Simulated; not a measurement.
Bi68+, configuration [Ne] 3s1.75 3p3.25 (fractional occupations, a model configuration).

Calculated with a radial shooting solver on a logarithmic mesh with Libxc functionals: Dirac Kohn-Sham, RPBE, spin-unpolarised, spherical densities, point nucleus; open shells are shared between the two j in proportion to 2j + 1.

Energy parts (Ry):
part                       energy
total                 -31894.2859
kinetic                38765.9523
electron-nucleus      -73079.0149
Hartree                 2798.7476
exchange-correlation    -379.9709

Orbitals (lengths in bohr, moments of r in powers of bohr):
| orbital | occ. | eigenvalue (Ry) | <r^2> | <r> |
|---|---|---|---|---|
| 1s1/2 | 2 | -7088.867 | 0.0003456 | 0.01578 |
| 2s1/2 | 2 | -1611.592 | 0.005065 | 0.06504 |
| 2p1/2 | 2 | -1569.747 | 0.003550 | 0.05326 |
| 2p3/2 | 4 | -1395.283 | 0.004668 | 0.06201 |
| 3s1/2 | 1.75 | -646.9754 | 0.02891 | 0.1588 |
| 3p1/2 | 1.08333 | -631.5666 | 0.02573 | 0.1485 |
| 3p3/2 | 2.16667 | -584.8834 | 0.03027 | 0.1617 |

The highest occupied level is 3p3/2 at -7957.7 eV. The density falls to 0.001 e/bohr^3 at r = 0.50 bohr. Summed over all electrons, <r^2> = 0.1806 bohr^2, which gives a Langevin (diamagnetic) susceptibility term of -0.143 x 10^-6 cm^3/mol.

Cost: the calculation behind this took 0.04 s of wall time on one thread (processor not recorded).
